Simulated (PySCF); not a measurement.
Species: C₂H₁₁N₃Si₃.
InChI=1S/C2H11N3Si3/c1-2-8-4-6-3-7-5-8/h2-5,8H,1,6-7H2

A linear-response calculation (PySCF, def2-SVPD basis, gas phase, vertical, core orbitals frozen in the response) gave these numbers; the functional is withheld.

Orbital energies (eV): HOMO-3 -10.03, HOMO-2 -9.61, HOMO-1 -9.12, HOMO -9.10, LUMO 1.21, LUMO+1 1.96, LUMO+2 2.18.

| state | E (eV) | f | main configurations (H = HOMO, L = LUMO) |
| --- | --- | --- | --- |
| S1 | 6.21 | 0.0007 | H→L (32%), H-2→L (26%), H-1→L (20%) |
| S2 | 6.41 | 0.011 | H-1→L (44%), H→L (38%) |
| S3 | 6.69 | 0.013 | H-1→L+1 (36%), H-2→L+1 (24%), H→L+1 (21%) |
| S4 | 6.77 | 0.0036 | H-4→L (26%), H→L+2 (24%), H-1→L+2 (16%) |
| S5 | 6.90 | 0.0008 | H→L+1 (51%), H-1→L+1 (30%) |
| S6 | 7.03 | 0.0087 | H-1→L+2 (24%), H→L+2 (20%), H→L+4 (14%) |

Triplets (Tamm–Dancoff): T1 4.38 eV, H-3→L (90%); T2 5.85 eV, H-4→L (34%), H-2→L (25%), H→L (20%); T3 6.22 eV, H→L (34%), H-1→L (33%), H-1→L+2 (8%); T4 6.46 eV, H→L+2 (16%), H-1→L+1 (15%), H-4→L (13%).

Vertical ionisation energy by ΔSCF with the same functional: 9.65 eV. Mean static polarisability: 119.2 au.

Question: Which of these was used?
A. PBE
B. HF
C. B3LYP
D. wB97X-D

Answer: D. wB97X-D is range-separated, 22% exact exchange at short range and 100% at long range (ω = 0.2 bohr⁻¹). In this run −ε(HOMO) = 9.10 eV differs from the ΔSCF value by -0.55 eV, and S1 differs from the orbital gap of 10.32 eV by -4.11 eV. The ratio −ε(HOMO)/IP is 0.94. Small neutral molecules mostly give 0.89 to 0.99 with wB97X-D, 0.5 to 0.7 with PBE, 0.67 to 0.83 with B3LYP; with Hartree–Fock the ratio is 1 or more (Koopmans' value less the relaxation energy is the ΔSCF value). The other options: PBE, a GGA without exact exchange; HF, time-dependent Hartree–Fock, 100% exact exchange; B3LYP, a global hybrid with 20% exact exchange.

Method used: PySCF 2.14.0, density-fitted response routines, TDDFT wB97X-D/def2-SVPD, vertical, gas phase, core orbitals frozen in the response. One conformer (not necessarily the lowest) at the PBE0-D3(BJ)/def2-SVP geometry, without solvent, vibrations or thermal averaging.

Run time: the TDDFT wB97X-D/def2-SVPD run behind this (19 atoms in its input) took 7.3 min (wall time) on one thread of Arm Neoverse V2, with a peak memory of 1.2 GiB. The host was shared with other jobs.
